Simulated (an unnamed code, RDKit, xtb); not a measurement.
Species: 1-ethenoxy-1-fluoroethene, C$_{4}$H$_{5}$FO, net charge 0, singlet state. SMILES: C=COC(=C)F

Atoms: C1, C2, O3, C4, C5, F6, H7, H8, H9, H10, H11. Bonds: C1-C2, C1-H7, C1-H8, C2-O3, C2-H9, O3-C4, C4-C5, C4-F6, C5-H10, C5-H11.

Optimised bond lengths (Å) and angles (degrees) at several levels: GFN-FF with xtb; MMFF94 with RDKit; UFF with RDKit; GFN1-xTB with xtb; GFN2-xTB with xtb; B3LYP-D3(BJ)/def2-TZVP with the unnamed code.

| coordinate | GFN-FF | MMFF94 | UFF | GFN1-xTB | GFN2-xTB | B3LYP-D3(BJ)/def2-TZVP |
|---|---|---|---|---|---|---|
| C1-C2 | 1.325 | 1.338 | 1.333 | 1.322 | 1.320 | 1.322 |
| C1-H7 | 1.070 | 1.084 | 1.081 | 1.079 | 1.076 | 1.081 |
| C1-H8 | 1.071 | 1.085 | 1.082 | 1.080 | 1.073 | 1.080 |
| C2-O3 | 1.378 | 1.372 | 1.402 | 1.373 | 1.373 | 1.382 |
| O3-C4 | 1.381 | 1.383 | 1.400 | 1.338 | 1.340 | 1.348 |
| C4-C5 | 1.332 | 1.334 | 1.327 | 1.321 | 1.320 | 1.319 |
| C4-F6 | 1.342 | 1.351 | 1.358 | 1.336 | 1.353 | 1.343 |
| C5-H10 | 1.069 | 1.083 | 1.082 | 1.077 | 1.072 | 1.078 |
| C2-C1-H7 | 120.7 | 122.1 | 121.9 | 123.6 | 123.1 | 123.0 |
| C2-C1-H8 | 121.9 | 120.4 | 119.8 | 119.7 | 119.9 | 118.9 |
| H7-C1-H8 | 117.4 | 117.5 | 118.3 | 116.7 | 116.9 | 118.1 |
| C1-C2-O3 | 129.3 | 127.8 | 123.3 | 127.4 | 127.6 | 126.8 |
| C1-C2-H9 | 119.1 | 122.5 | 118.5 | 122.9 | 123.3 | 124.0 |
